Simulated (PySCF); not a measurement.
What does the PBE0-D3(BJ)/def2-SVP structure of `FB(F)c1cccc(N)c1` look like in three dimensions?

```xyz
16
C6H6BF2N angstrom
N      2.5863   -0.5358   -0.1776
C      1.3003   -0.0491   -0.0960
C      1.0433    1.3326   -0.1636
C     -0.2585    1.8215   -0.1298
C     -1.3406    0.9519   -0.0279
C     -1.1094   -0.4303    0.0445
B     -2.2955   -1.4121    0.1798
F     -2.1138   -2.7175    0.3044
F     -3.5481   -0.9883    0.1827
C      0.2024   -0.9168    0.0113
H      3.3351    0.1030    0.0521
H      2.7390   -1.4790    0.1526
H      1.8835    2.0279   -0.2476
H     -0.4249    2.9002   -0.1834
H     -2.3622    1.3364   -0.0020
H      0.3765   -1.9953    0.0668
```

Any rigid rotation of these coordinates is as good. Atoms count from 1 in this order. B7 (three-coordinate boron) is planar (angles 122.0°, 121.6° and 116.5°, sum 360.0°, 0.00 Å off the plane of its three neighbours). N1 (aniline-type nitrogen) is pyramidal (angles 117.1°, 116.8° and 113.8°, sum 347.7°, 0.23 Å off the plane of its three neighbours). Of the pairs four or more bonds apart, F8···H16 is among the closest relative to their van der Waals radii: 2.60 Å, 98 % of the sum of Bondi's values. The 6-membered ring C2–C3–C4–C5–C6–C10 has internal angles of 117.9° to 121.3°; it is planar, 0.00 Å rms from its mean plane, widest ring torsion 0°.

Bonds between heavy atoms (Å): N1–C2 1.377, C2–C3 1.407, C3–C4 1.391, C4–C5 1.392, C5–C6 1.403, C6–B7 1.546, B7–F8 1.324, B7–F9 1.322, C6–C10 1.399, C2–C10 1.403.

Theory: PBE0-D3(BJ)/def2-SVP geometry optimisation, gas phase in PySCF 2.14.0.

Point group: near Cs, missed by 0.32 Å at most; the miss may be what the optimiser left on a soft mode. Not checked by PBE0-D3(BJ)/def2-SVP frequencies.

The run took 6.2 min of wall time on an Arm Neoverse N1 with one thread, shared host with 64 logical CPUs at a one-minute load of 60, and the process peaked at 0.70 GiB of memory. This is the geometry optimisation.
